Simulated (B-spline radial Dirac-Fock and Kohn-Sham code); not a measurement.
## X-ray scattering factor of No³⁶⁺

System: nobelium as No³⁶⁺, configuration [Kr] 4d10 4f14 5s2 5p4.

Input of the calculation (task.json; shells as n, l, electrons):

```json
{"items": [{
  "Z": 102,
  "q": 36,
  "cfg": [[1, 0, 2], [2, 0, 2], [2, 1, 6], [3, 0, 2], [3, 1, 6], [3, 2, 10], [4, 0, 2], [4, 1, 6], [4, 2, 10], [4, 3, 14], [5, 0, 2], [5, 1, 4]],
  "A": 259,
  "rrms": 5.8989,
  "do": ["scatter"],
  "s": [0.0, 0.07, 0.09, 0.11, 0.13, 0.16, 0.19, 0.23, 0.28, 0.34, 0.41, 0.5, 0.6, 0.73, 0.88, 1.07, 1.3, 1.57, 1.91, 2.31, 2.8, 3.39, 4.11],
  "pz": [0, 0.1, 0.2, 0.3, 0.4, 0.5, 0.6, 0.8, 1.0, 1.2, 1.4, 1.6, 1.8, 2.0, 2.5, 3.0, 4.0, 5.0, 7.0, 10.0, 15.0, 20.0, 30.0, 40.0, 60.0, 100.0],
  "hv_scatter": [1000, 2000, 8047.8, 17479.3, 30000, 50000, 100000, 1000000]
}]}
```

Command: `python xray_run.py task.json out`

Calculated with a radial atomic solver, using configuration-average Dirac-Fock orbitals. f₀ is the Fourier transform of the spherical electron density, S the Waller-Hartree incoherent function, and s = sin θ/λ. The electron scattering factor follows from the Mott-Bethe formula f_e = 0.023934 Å⁻¹·(Z − f₀)/s².

```
s (Å⁻¹)      f₀       S  f_e (Å)
      0  66.000   0.000        –
   0.07  65.806   0.166  176.791
   0.09  65.679   0.274  107.321
   0.11  65.522   0.407   72.154
   0.13  65.334   0.565   51.927
   0.16  64.996   0.847   34.596
   0.19  64.593   1.181   24.801
   0.23  63.957   1.699   17.212
   0.28  63.014   2.450   11.902
   0.34  61.684   3.477    8.347
   0.41  59.895   4.804    5.995
    0.5  57.295   6.638    4.280
    0.6  54.132   8.749    3.182
   0.73  49.808  11.491    2.344
   0.88  44.833  14.544    1.767
   1.07  38.959  18.148    1.318
    1.3  32.838  22.045    0.979
   1.57  27.109  26.018    0.727
   1.91  21.815  30.375    0.526
   2.31  17.687  34.928    0.378
    2.8  14.668  39.883    0.267
   3.39  12.413  44.769    0.187
   4.11  10.181  49.062    0.130
```

f₀ starts at the number of electrons, 66, and has fallen to half at s ≈ 1.29 Å⁻¹. The sum of ⟨r²⟩ over the electrons is 5.395 bohr². For an ion f_e diverges as s goes to zero, because of the net charge.
